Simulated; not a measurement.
Values are calculated unless marked as measured or tabulated.
Correlation energies from several functionals, in hartree. Species: Ac2+ [Rn] 7s1; Bi4+ [Xe] 4f14 5d10 6s1. Code: a radial shooting solver on a logarithmic mesh with Libxc functionals. Model: non-relativistic Kohn-Sham, exchange-only B88, spin-polarised, spherical densities, point nucleus. Every spin shell is full or empty, so the densities are truly spherical. Functionals are evaluated on that one density, not self-consistently.

PW92: Ac2+ -9.2109; Bi4+ -8.4676
VWN5: Ac2+ -9.2472; Bi4+ -8.5022
PZ: Ac2+ -9.2219; Bi4+ -8.4749
Wigner: Ac2+ -4.6885; Bi4+ -4.2915
PBE: Ac2+ -5.4363; Bi4+ -4.9794
PBEsol: Ac2+ -6.0801; Bi4+ -5.5666
P86: Ac2+ -6.1140; Bi4+ -5.5873
PW91: Ac2+ -5.8325; Bi4+ -5.3452
AM05: Ac2+ -8.6937; Bi4+ -7.9901
TPSS: Ac2+ -5.4319; Bi4+ -4.9758
revTPSS: Ac2+ -5.4758; Bi4+ -5.0130
SCAN: Ac2+ -5.4745; Bi4+ -4.9923
r2SCAN: Ac2+ -5.4952; Bi4+ -5.0068
B95: Ac2+ -6.7932; Bi4+ -6.2119
Tao-Mo: Ac2+ -5.3193; Bi4+ -4.8716

Time and hardware: of two timed runs behind this, the shorter needed 0.27 s of wall time and the longer 0.28 s, on one thread (processor not recorded).
